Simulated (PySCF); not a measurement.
## Indirect couplings

Geometry:
| atom | x (Å) | y (Å) | z (Å) |
| --- | --- | --- | --- |
| O1 | 2.540 | 1.257 | 0.053 |
| C2 | 2.095 | 0.190 | -0.410 |
| O3 | 2.647 | -0.730 | -1.031 |
| C4 | 0.594 | 0.013 | -0.145 |
| C5 | -0.296 | 0.813 | 0.526 |
| C6 | -1.564 | 0.156 | 0.479 |
| C7 | -1.349 | -0.999 | -0.220 |
| O8 | -0.062 | -1.090 | -0.595 |
| H9 | -0.024 | 1.759 | 0.986 |
| H10 | -2.511 | 0.486 | 0.905 |
| H11 | -2.000 | -1.821 | -0.514 |

Total charge -1.

Indirect spin–spin couplings were computed at B3LYP/pcJ-1 (without the spin–dipole term) (PySCF) on a PBE0-D3(BJ)/def2-SVP structure, for the isolated molecule, without vibrational or relativistic corrections. Couplings are averaged over pairs made equivalent by symmetry, fast rotation or ring inversion, so a value needn't be that of the named pair in this geometry, while other rotamers aren't included; one pair stands for each set, and the list holds a selection of those of at least 1.5 Hz over up to four bonds, among pairs with at least one C or H atom (others weren't computed).

Isotopes: ¹³C, ¹H, ¹⁷O. Couplings to quadrupolar nuclei such as 17O and 33S are rarely resolved in practice.

| pair | bonds | J (Hz) |
| --- | --- | --- |
| O1, C2 | 1 | 28.0 |
| C2, C4 | 1 | 67.2 |
| C4, C5 | 1 | 68.8 |
| C4, O8 | 1 | ? |
| C5, C6 | 1 | 56.0 |
| C5, H9 | 1 | ? |
| C6, C7 | 1 | 75.1 |
| C6, H10 | 1 | 171.4 |
| C7, O8 | 1 | 28.7 |
| C7, H11 | 1 | ? |
| O1, C4 | 2 | -13.2 |
| C2, C5 | 2 | 4.9 |
| C2, O8 | 2 | -7.0 |
| C4, C6 | 2 | 1.7 |
| C4, H9 | 2 | 7.7 |
| C5, C7 | 2 | 2.7 |
| C6, H9 | 2 | ? |
| C6, H11 | 2 | 13.7 |
| C7, H10 | 2 | 11.4 |
| C2, C6 | 3 | 2.2 |
| C2, C7 | 3 | 2.4 |
| C4, H10 | 3 | ? |
| C7, H9 | 3 | ? |
| O8, H9 | 3 | ? |
| H9, H10 | 3 | 3.2 |
| H10, H11 | 3 | ? |

Task: Estimate the withheld couplings, with signs.

Result: 
- ¹J(C4,O8) = 36.4 Hz (bond length 1.360 Å)
- ¹J(C5,H9) = 184.7 Hz (bond length 1.087 Å, sp2 carbon)
- ¹J(C7,H11) = 199.1 Hz (bond length 1.089 Å, sp2 carbon)
- ²J(C6,H9) = 7.6 Hz (angle at C5 130°)
- ³J(C4,H10) = 6.0 Hz (dihedral angle 180°)
- ³J(C7,H9) = 8.4 Hz (dihedral angle 180°)
- ³J(O8,H9) = -3.1 Hz (dihedral angle 180°)
- ³J(H10,H11) = 1.9 Hz (dihedral angle 0°)

The B3LYP/pcJ-1 indirect spin-spin coupling run behind this (11 atoms in its input) took 28 s (wall time) on one thread (processor not recorded).
